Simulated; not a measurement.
All-electron atom: Es62+ in [Kr] 4d1 (the NIST ground configuration). Method: scalar-relativistic Kohn-Sham, PBE, spin-unpolarised, spherical densities, point nucleus; computed with a radial shooting solver on a logarithmic mesh with Libxc functionals.

Normalised radial functions P(r) = r R(r), r in bohr:

r	4p
0.001308	0.0262
0.001475	0.0316
0.001663	0.0381
0.001875	0.0459
0.002097	0.0545
0.002365	0.0656
0.002666	0.0788
0.003006	0.0946
0.003362	0.1120
0.003791	0.1341
0.004274	0.1601
0.004819	0.1906
0.005434	0.2263
0.006078	0.2649
0.006853	0.3122
0.007726	0.3663
0.008711	0.4273
0.009744	0.4904
0.01099	0.5642
0.01239	0.6434
0.01397	0.7258
0.01575	0.8085
0.01761	0.8822
0.01986	0.9519
0.02239	1.0049
0.02525	1.0322
0.02824	1.0258
0.03184	0.9745
0.0359	0.8676
0.04047	0.6973
0.04563	0.4602
0.05104	0.1818
0.05755	-0.1652
0.06489	-0.5384
0.07316	-0.9009
0.08183	-1.1875
0.09226	-1.3883
0.104	-1.4282
0.1173	-1.2683
0.1322	-0.8952
0.1479	-0.3748
0.1668	0.3079
0.188	1.0241
0.212	1.6571
0.2371	2.0764
0.2674	2.2717
0.3015	2.1889
0.3399	1.8772
0.3832	1.4348
0.4286	1.0030
0.4833	0.6049
0.5449	0.3179
0.6144	0.1435
0.6872	0.0587
0.7748	0.0188
0.8736	0.0049

4p: eigenvalue -4455.9 eV, 2 radial nodes at r = 0.0544, 0.158 bohr, <r> = 0.276 bohr, 90 % of the charge inside 0.394 bohr.

Cost: the calculation behind this took 0.11 s (wall time) on one thread (processor not recorded).
